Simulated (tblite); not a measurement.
Species: C9H24N4.
Cartesian coordinates in Å at the GFN2-xTB level; atoms count from 1:
```
atom  x, y, z in Å
C1     1.3925    1.8350    0.9128
N2     1.3045    0.6663    0.0638
C3     2.4945   -0.1467    0.2030
C4     0.0001    0.0014   -0.0003
N5     0.1664   -1.1503   -0.8912
C6     0.6577   -0.8769   -2.2249
C7    -0.8816   -2.1482   -0.9375
N8    -0.9569    1.0200   -0.4396
C9    -0.5820    1.9018   -1.5253
C10   -2.3331    0.5980   -0.5878
N11   -0.5124   -0.5284    1.2664
C12   -1.0353    0.3964    2.2506
C13    0.2849   -1.5506    1.9094
H14    2.2002    2.4696    0.5381
H15    1.6247    1.5825    1.9578
H16    0.4624    2.3918    0.8816
H17    2.3492   -1.1129   -0.2665
H18    2.7812   -0.3005    1.2523
H19    3.3198    0.3711   -0.2949
H20    1.1571   -1.7765   -2.5954
H21   -0.1482   -0.6291   -2.9309
H22    1.3717   -0.0609   -2.2028
H23   -1.3791   -2.2182    0.0231
H24   -1.6317   -1.9393   -1.7125
H25   -0.4214   -3.1127   -1.1715
H26   -0.8929    1.5186   -2.5071
H27    0.4910    2.0574   -1.5319
H28   -1.0810    2.8631   -1.3701
H29   -2.5810   -0.1435    0.1637
H30   -2.9747    1.4729   -0.4513
H31   -2.5432    0.1834   -1.5845
H32   -0.2715    0.7281    2.9676
H33   -1.8208   -0.1157    2.8148
H34   -1.4614    1.2662    1.7634
H35    1.0640   -1.1321    2.5631
H36   -0.3772   -2.1592    2.5314
H37    0.7515   -2.1854    1.1640
```

Computed values, GFN2-xTB/tblite, gas phase, harmonic and unscaled. Errors from tens to a few hundred cm⁻¹ against measured bands are possible. One conformer, not necessarily the lowest.

Harmonic wavenumbers (cm⁻¹): 34.8, 122.4, 156.9, 165.4, 165.9, 202.6, 203.6, 209.6, 223.1, 243.5, 245.2, 270.2, 271.3, 303.9, 304.8, 315.6, 324.3, 325.8, 327.0, 339.9, 387.0, 390.7, 392.0, 416.9, 446.5, 473.6, 519.2, 519.7, 582.2, 645.5, 911.7, 933.2, 933.8, 1017.9, 1018.3, 1021.3, 1038.3, 1040.3, 1045.7, 1050.3, 1050.4, 1096.2, 1098.4, 1104.0, 1104.2, 1139.8, 1140.0, 1145.5, 1148.5, 1189.4, 1236.0, 1236.4, 1239.4, 1263.0, 1263.3, 1264.2, 1282.8, 1392.8, 1399.5, 1408.5, 1408.8, 1411.2, 1411.3, 1417.4, 1423.5, 1461.4, 1475.8, 1476.0, 1485.2, 1492.3, 1496.5, 1496.7, 1497.2, 1497.7, 1504.3, 1504.4, 1512.5, 1518.2, 1518.3, 1524.6, 1525.5, 2851.4, 2852.1, 2854.7, 2855.4, 2868.6, 2868.8, 2871.7, 2873.1, 2940.5, 2943.0, 2943.1, 2944.8, 2951.8, 2952.2, 2953.2, 2954.4, 3067.3, 3068.1, 3068.4, 3069.1, 3074.1, 3074.9, 3075.9, 3076.2.

A = 856.1, B = 789.4, C = 787.9 MHz; mass 188.200 u (most abundant isotopes); point group S4, symmetry number 2.

Problem. Zero-point energy?

Solution. ½Σν̃ = 72927 cm⁻¹ = 872.40 kJ/mol.

Problem. What is S at 400 K and 1 bar for an ideal gas of classical rigid rotors and harmonic oscillators?

Solution. Translation 180.28, rotation 126.68, vibration 290.63: S = 597.6 J/(mol K).

Problem. And Cp and H(400 K) − H(0)?

Solution. Cp = 352.63 J/(mol K), of which vibrations give 319.37 (their classical limit is 105 R = 873.0); H(400 K) − H(0) = 77.66 kJ/mol without the zero-point energy, 64.36 from vibrations.

Problem. Blend soft modes into free rotors: weight 1/[1 + (100 cm⁻¹/ν̃)⁴] for the oscillator and the rest for a rotor with moment μB/(μ + B), μ = h/(8π²ν), B = 10⁻⁴⁴ kg m². What vibrational entropy results?

Solution. 281.09 J/(mol K) in place of 290.63, which changes −T·S at 400 K by +3.82 kJ/mol.

Problem. How do the functions run with temperature in this model?

Solution. 
```tsv
T (K)	S (J/(mol K))	Cp (J/(mol K))	H − H(0) (kJ/mol)	G − H(0) (kJ/mol)	ln q(vib)
100	303.6	110.2	6.08	-24.27	1.82
200	411.1	203.3	22.13	-60.08	5.99
300	507.5	277.3	46.15	-106.09	10.76
500	684.0	422.6	116.49	-225.49	20.43
800	919.6	580.3	268.75	-466.93	34.51
1000	1057.1	651.7	392.30	-664.85	43.38
```

q(vib) and H(0) count from the zero-point level.

Problem. Which modes carry the vibrational entropy at 400 K?

Solution. 34.8 cm⁻¹: 25.60; 122.4 cm⁻¹: 15.20; 156.9 cm⁻¹: 13.18; 165.4 cm⁻¹: 12.75; 165.9 cm⁻¹: 12.73; 202.6 cm⁻¹: 11.13 J/(mol K); the other 99 give 200.04 together.

Hindered rotation and anharmonicity are outside this model. Other conformers, if any are populated, would add a mixing term that is left out.

Hardware: an Intel Xeon Platinum 8488C with 2 threads (shared host). Cost: 2.9 s wall, 5.8 s CPU. The figure is for the frequency step alone.
